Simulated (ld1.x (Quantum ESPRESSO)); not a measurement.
## Plane-wave convergence, RRKJ potential for Ti (Z = 22)

ld1.x (Quantum ESPRESSO) 7.5 input, shortened:

```
&input
   title='Ti', zed=22., rel=2, dft='PBE', iswitch=3,
   config='[Ar] 3d2 4s2 4p0', rel_dist='average'
 /
 &inputp
   pseudotype=2, tm=.false., lloc=0,
   nlcc=.false.
 /
3
4P  2  1   0.00   0.00  3.40  3.40  0.0
3D  3  2   2.00   0.00  2.25  2.25  0.0
4S  1  0   2.00   0.00  2.70  2.70  0.0
 &test
   configts(1)='3d2 4s2 4p0'
 /
```

Open shells are filled in proportion to 2j + 1 (rel_dist='average').

The pseudo-atom Hamiltonian at the reference potential is diagonalised in spherical Bessel functions j_l(qr) that vanish at 20 bohr, with q² up to the cutoff. All-electron valence levels (Ry): 4p1/2 -0.1091, 4p3/2 -0.1071, 3d3/2 -0.3151, 3d5/2 -0.3117, 4s -0.3283.

How do the lowest levels (Ry) of each channel move with the cutoff, and are there ghosts?

| cutoff (Ry) | p1/2 #1 | p3/2 #1 | p3/2 #2 | d3/2 #1 | d5/2 #1 | d5/2 #2 | s #1 | f #1 | Σ f·Δε (mRy) |
| --- | --- | --- | --- | --- | --- | --- | --- | --- | --- |
| 8 | -0.1087 | -0.1067 | 0.0437 | 0.0404 | 0.0404 | 0.1161 | -0.3267 | 0.1040 | 710.2 |
| 12 | -0.1091 | -0.1071 | 0.0436 | 0.0375 | 0.0375 | 0.1090 | -0.3278 | 0.1040 | 702.2 |
| 15 | -0.1091 | -0.1071 | 0.0436 | 0.0299 | 0.0299 | 0.0944 | -0.3281 | 0.1040 | 686.3 |
| 21 | -0.1091 | -0.1071 | 0.0436 | -0.1909 | -0.1887 | 0.0520 | -0.3282 | 0.1040 | 247.1 |
| 25 | -0.1091 | -0.1071 | 0.0436 | -0.2653 | -0.2625 | 0.0505 | -0.3282 | 0.1040 | 99.0 |
| 35 | -0.1091 | -0.1071 | 0.0436 | -0.3146 | -0.3112 | 0.0498 | -0.3283 | 0.1040 | 1.1 |
| 40 | -0.1091 | -0.1071 | 0.0436 | -0.3148 | -0.3114 | 0.0498 | -0.3283 | 0.1040 | 0.7 |
| 50 | -0.1091 | -0.1071 | 0.0436 | -0.3151 | -0.3117 | 0.0498 | -0.3283 | 0.1040 | 0.1 |
| 400 | -0.1091 | -0.1071 | 0.0436 | -0.3151 | -0.3117 | 0.0498 | -0.3283 | 0.1040 | 0.0 |

Result: no extra level below or beside the all-electron valence levels (p1/2, p3/2, d3/2, d5/2, s, f tested); 10 mRy is reached at 35 Ry and 1 mRy at 40 Ry.

Its largest configuration-test error is +527 meV.

The calculation behind this took 2 s (wall time) on one thread (processor not recorded).
